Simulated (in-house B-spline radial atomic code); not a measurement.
**Binding energies in the americium ion Am³⁷⁺**

NIST's tabulated ground configuration is [Kr] 4d10 4f12; each binding energy is the energy of the ion with one electron taken from that subshell, relaxed, less that of the parent. Level of theory: Dirac-Hartree-Fock, average of configuration, Fermi nucleus of rms radius 5.9048 fm; calculated with a radial B-spline atomic code at the basis-set limit. Energies include first-order Breit, QED and recoil terms.

| subshell | X-ray name | binding energy (eV) | -ε (eV) | relaxation (eV) |
| --- | --- | --- | --- | --- |
| 1s | K | 126298 | 127209.2 | 86.7 |
| 2p3/2 | L3 | 19815.6 | 19925.2 | 44.1 |
| 3s | M1 | 7411.2 | 7456.1 | 19.1 |
| 3p1/2 | M2 | 7023.7 | 7069.4 | 20.6 |
| 3p3/2 | M3 | 5976.3 | 6007.4 | 17.4 |
| 3d3/2 | M4 | 5374.5 | 5405.2 | 20.7 |
| 3d5/2 | M5 | 5168 | 5194.8 | 19.7 |
| 4s | N1 | 2828.3 | 2839.6 | 4.1 |
| 4p1/2 | N2 | 2651 | 2662.0 | 4.3 |
| 4p3/2 | N3 | 2358.2 | 2364.9 | 3.2 |
| 4d3/2 | N4 | 2077 | 2082.9 | 3.5 |
| 4d5/2 | N5 | 2022.3 | 2027.1 | 3.2 |
| 4f | N6,7 | 1652.6 | 1656.8 | 3.9 |

Relaxation = -ε minus the binding energy without Breit, QED and recoil terms.

(1) What does it cost to remove both a 4p3/2 and a 4p1/2 electron?

Results:

(1) 5076.2 eV, which is 66.95 eV more than the two single binding energies together.

Timing: 21 timed runs behind this took 0.57 to 0.77 s of wall time each (median 0.62 s), on one thread (processor not recorded).
